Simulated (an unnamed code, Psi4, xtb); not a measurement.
**Ligand exchange: C3H3F3 + SnH4 → C3H4F2 + SnH3F**

Species: C3H3F3 `F/C=C(/F)CF`, singlet; SnH4 `[SnH4]`, singlet; C3H4F2 `C/C(F)=C/F`, singlet; SnH3F `[F][SnH3]`, singlet. The partners trade F for H: C–F and Sn–H bonds give way to C–H and Sn–F.

Shapes, held fixed at every level: PBE0-D4/def2-TZVP. Flexible molecules stand in one conformer, not always the lowest. Programs: unnamed code, xtb 6.7.1. Electronic energies: no zero-point or thermal term.

Question: Estimate ΔE of this reaction.

Answer: The highest level, CCSD(T)/def2-TZVPP, gives ΔE = -145.6 kJ/mol; the levels span -152.8 to -52.8. GFN1-xTB strays far from the other rows. The column of differences is taken from that level and isn't an error. No measured value is set beside it here. For atoms past krypton def2 sets carry core potentials with scalar relativity. Outer-core shells of Sn are correlated in most correlated rows, in sets that cover them unevenly.

| level | kind | ΔE (kJ/mol) | less CCSD(T)/def2-TZVPP |
| --- | --- | --- | --- |
| GFN1-xTB | semi-empirical | -52.8 | +92.8 |
| PBE-D4/def2-TZVPP | GGA | -146.0 | -0.4 |
| r2SCAN-D4/def2-TZVPP | meta-GGA | -152.8 | -7.2 |
| B3LYP-D4/def2-TZVPP | global hybrid | -149.9 | -4.3 |
| wB97M-V/def2-TZVPP | range-separated hybrid | -147.9 | -2.3 |
| wB97X-V/def2-TZVPP | range-separated hybrid | -148.7 | -3.1 |
| CCSD/def2-TZVPP | coupled cluster or CI | -146.0 | -0.4 |
| CCSD(T)/def2-TZVPP | coupled cluster or CI | -145.6 | 0.0 |

Time and hardware: various AMD EPYC and Intel Xeon processors (where recorded). CCSD(T)/def2-TZVPP single point in the unnamed code (4 runs, 5 to 9 atoms), 4.3 s to 1.9 min each on 2 to 4 threads. Some hosts were shared, and the unnamed code was a development build.
